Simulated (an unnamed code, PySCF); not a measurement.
System: 3-fluorocyclobutan-1-one, C4H5FO, charge 0, multiplicity 1. 
Coordinates optimised at B3LYP-D3(BJ)/def2-TZVP (unnamed code):
SMILES: O=C1CC(F)C1
```xyz
11

O      1.4156     1.8265     0.0167
C      0.6833     0.8831     0.0023
C      0.8879    -0.6179    -0.2294
C     -0.6449    -0.7395    -0.3775
F     -1.2229    -1.6932     0.4459
C     -0.8365     0.7155     0.1046
H      1.2403    -1.1215     0.6738
H      1.5163    -0.9040    -1.0716
H     -0.9887    -0.9296    -1.3933
H     -1.4467     1.3872    -0.4977
H     -1.1774     0.7480     1.1421
```
Charge 0, spin multiplicity 1.

Total electronic energies in hartree. Correlated levels leave the core frozen unless marked. No spin-orbit coupling. Non-relativistic. Basis-set limits of correlation are two-point, X^-3; Hartree-Fock from the larger set. The bracket is a focal-point correction in the basis named.

```
level                                                     program  energy (Eh)
-------------------------------------------------  --------------  -----------
HF/6-31G*                                                 unnamed   -328.64751
HF/aug-cc-pVTZ                                            unnamed   -328.77391
HF/cc-pwCVTZ                                              unnamed   -328.77085
PBE/def2-TZVPD                                            unnamed   -330.22889
PBE-D3(BJ)/def2-TZVPD                             unnamed + dftd3   -330.23686
BLYP-D4/def2-TZVPD                                unnamed + dftd4   -330.53040
B3LYP-D3(BJ)/def2-TZVPD                           unnamed + dftd3   -330.61818
PBE0/def2-SVP                                             unnamed   -329.86156
PBE0-D3(BJ)/def2-TZVP                             unnamed + dftd3   -330.24633
PBE0/def2-TZVP                                            unnamed   -330.23964
TPSSh-D3(BJ)/def2-TZVPD                             PySCF + dftd3   -330.61890
r2SCAN0-D4/def2-TZVPD                             unnamed + dftd4   -330.38977
M06-2X/def2-TZVPD                                           PySCF   -330.46630
HSE06-D4/def2-TZVPD                               unnamed + dftd4   -330.23117
CAM-B3LYP-D3(BJ)/def2-TZVPD                       unnamed + dftd3   -330.47497
CAM-B3LYP/def2-TZVPD                                      unnamed   -330.46922
B2PLYP-D3(BJ)/def2-TZVPD                          unnamed + dftd3   -330.36326
RPA@PBE/cc-pVTZ                                           unnamed   -330.47189
MP2/STO-3G                                                unnamed   -324.65909
MP2/cc-pwCVTZ                                             unnamed   -329.91818
CCSD(T)/STO-3G                                            unnamed   -324.73145
CCSD(T)/cc-pwCVTZ                                         unnamed   -329.99065
RI-MP2/CBS(cc-pVTZ,cc-pVQZ)+[CCSD(T)-MP2]/cc-pVTZ         unnamed    -330.1368
```

Totals of different functionals don't rank their quality; only differences between species are comparable.
